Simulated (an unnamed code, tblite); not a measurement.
Cost and result up the ladder for Rh(CCH)(CO)4 (C6HO4Rh) (12 atoms). The state is a singlet with charge 0. Geometry: r2SCAN-D4/def2-SVP.

```xyz
12

Rh   -0.379    0.173   -0.340
C     1.042   -0.476    0.934
C     1.903   -0.869    1.706
H     2.661   -1.215    2.385
C    -1.738    0.795   -1.559
O    -2.544    1.163   -2.281
C    -1.138   -1.608   -0.076
O    -1.505   -2.669    0.140
C     1.119    0.388   -1.577
O     2.054    0.480   -2.227
C    -0.685    1.541    1.022
O    -0.791    2.298    1.873
```

The unnamed code on 4 threads of Arm Neoverse N1 on a shared host; xTB runs through tblite. Times are rough, summed over both states, and most runs start from the orbitals of an earlier one. PBE0-D4/def2-TZVP serves as the yardstick here, not as an exact answer. The other state is a triplet at its own geometry.

In the def2 sets Rh takes a core potential; there is no spin–orbit coupling. The xTB rows come from tblite.

Run but left out: HF/STO-3G (triplet: ⟨S²⟩ 2.45, where a pure state has 2.00).

xTB has no spin-polarisation term.

| level | functions | wall time |
| --- | --- | --- |
| GFN2-xTB | 50 | – |
| GFN1-xTB | 51 | – |
| LDA (SPW92)/def2-TZVP | 356 | 15 s |
| PBE-D4/def2-TZVP (with forces) | 356 | 29 s |
| r2SCAN-D4/def2-TZVP | 356 | 58 s |
| PBE0-D4/def2-TZVP | 356 | 66 s |

**Question.** Estimate what each level gives for the triplet − singlet (eV).

**Answer.** 
| level | triplet − singlet (eV) | difference from PBE0-D4/def2-TZVP (eV) |
| --- | --- | --- |
| GFN2-xTB | 2.53 | 0.51 |
| GFN1-xTB | 2.73 | 0.72 |
| LDA (SPW92)/def2-TZVP | 2.37 | 0.35 |
| PBE-D4/def2-TZVP (with forces) | 2.01 | 0.00 |
| r2SCAN-D4/def2-TZVP | 1.92 | -0.09 |
| PBE0-D4/def2-TZVP | 2.01 | 0.00 |
